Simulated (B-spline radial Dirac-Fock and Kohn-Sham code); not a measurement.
Compton profile of Ra

System: the free radium atom, configuration [Rn] 6d2 (not the ground configuration).

Input file task.json (cfg lists n, l and occupation; rrms is the nuclear radius in fm):

```json
{"items": [{
  "Z": 88,
  "q": 0,
  "cfg": [[1, 0, 2], [2, 0, 2], [2, 1, 6], [3, 0, 2], [3, 1, 6], [3, 2, 10], [4, 0, 2], [4, 1, 6], [4, 2, 10], [4, 3, 14], [5, 0, 2], [5, 1, 6], [5, 2, 10], [6, 0, 2], [6, 1, 6], [6, 2, 2]],
  "A": 226,
  "rrms": 5.7211,
  "do": ["scatter"],
  "s": [0.0, 0.09, 0.1, 0.12, 0.14, 0.17, 0.2, 0.23, 0.27, 0.32, 0.38, 0.45, 0.53, 0.62, 0.73, 0.86, 1.01, 1.19, 1.4, 1.65, 1.94, 2.28, 2.68],
  "pz": [0, 0.1, 0.2, 0.3, 0.4, 0.5, 0.6, 0.8, 1.0, 1.2, 1.4, 1.6, 1.8, 2.0, 2.5, 3.0, 4.0, 5.0, 7.0, 10.0, 15.0, 20.0, 30.0, 40.0, 60.0, 100.0],
  "hv_scatter": [5000, 8047.8, 10000, 17479.3, 30000, 50000, 200000, 500000]
}]}
```

Launch: `python xray_run.py task.json out`

Method: the impulse approximation on Dirac-Fock densities. Computed with a B-spline atomic structure program. pz is in atomic units of momentum; subshell profiles are per electron, for a selection of subshells; open shells are spread over both j values by their weights.

| pz | J total | J 3s1/2 | J 3p1/2 | J 4d5/2 | J 6d5/2 |
| --- | --- | --- | --- | --- | --- |
| 0 | 12.37 | 0.0623 | 0.0364 | 0.0652 | 0.907 |
| 0.1 | 12.34 | 0.0623 | 0.0364 | 0.0652 | 0.906 |
| 0.2 | 12.18 | 0.0623 | 0.0364 | 0.0652 | 0.881 |
| 0.3 | 11.79 | 0.0622 | 0.0364 | 0.0652 | 0.775 |
| 0.4 | 11.17 | 0.0621 | 0.0364 | 0.0652 | 0.605 |
| 0.5 | 10.46 | 0.0620 | 0.0364 | 0.0652 | 0.435 |
| 0.6 | 9.738 | 0.0619 | 0.0364 | 0.0652 | 0.298 |
| 0.8 | 8.426 | 0.0616 | 0.0364 | 0.0652 | 0.133 |
| 1 | 7.381 | 0.0611 | 0.0364 | 0.0652 | 0.0573 |
| 1.2 | 6.630 | 0.0606 | 0.0364 | 0.0652 | 0.0245 |
| 1.4 | 6.113 | 0.0600 | 0.0364 | 0.0652 | 0.0107 |
| 1.6 | 5.738 | 0.0594 | 0.0363 | 0.0652 | 0.00523 |
| 1.8 | 5.429 | 0.0586 | 0.0363 | 0.0651 | 0.00337 |
| 2 | 5.137 | 0.0578 | 0.0363 | 0.0650 | 0.00289 |
| 2.5 | 4.405 | 0.0553 | 0.0363 | 0.0646 | 0.00278 |
| 3 | 3.734 | 0.0525 | 0.0361 | 0.0636 | 0.00223 |
| 4 | 2.857 | 0.0461 | 0.0357 | 0.0593 | 0.000824 |
| 5 | 2.405 | 0.0390 | 0.0348 | 0.0515 | 0.000250 |
| 7 | 1.742 | 0.0253 | 0.0317 | 0.0305 | 0.000147 |
| 10 | 1.016 | 0.0113 | 0.0239 | 0.00872 | 6.86e-05 |
| 15 | 0.5011 | 0.00490 | 0.0103 | 0.00246 | 1.06e-05 |
| 20 | 0.2853 | 0.00466 | 0.00334 | 0.00221 | 9.42e-06 |
| 30 | 0.1135 | 0.00194 | 0.00133 | 0.000726 | 3.43e-06 |
| 40 | 0.05406 | 0.000426 | 0.00117 | 0.000172 | < 1e-6 |
| 60 | 0.01761 | 0.000150 | 0.000431 | 1.18e-05 | < 1e-6 |
| 100 | 0.004031 | 7.62e-05 | 5.09e-05 | < 1e-6 | < 1e-6 |

J(0) = 12.37. The 6p3/2 subshell gives the largest part, 17 %.

Mean momentum ⟨p⟩ by subshell (a.u.): 1s1/2 102, 2s1/2 36.5, 2p1/2 47.5, 2p3/2 39.2, 3s1/2 18.2, 3p1/2 21.7, 3p3/2 19.2, 3d3/2 23.1, 3d5/2 22.3, 4s1/2 9.64, 4p1/2 10.9, 4p3/2 9.82, 4d3/2 11.0, 4d5/2 10.7, 4f5/2 11.5, 4f7/2 11.4, 5s1/2 4.60, 5p1/2 4.94, 5p3/2 4.46, 5d3/2 4.42, 5d5/2 4.27, 6s1/2 1.82, 6p1/2 1.83, 6p3/2 1.59, 6d3/2 0.794, 6d5/2 0.764.
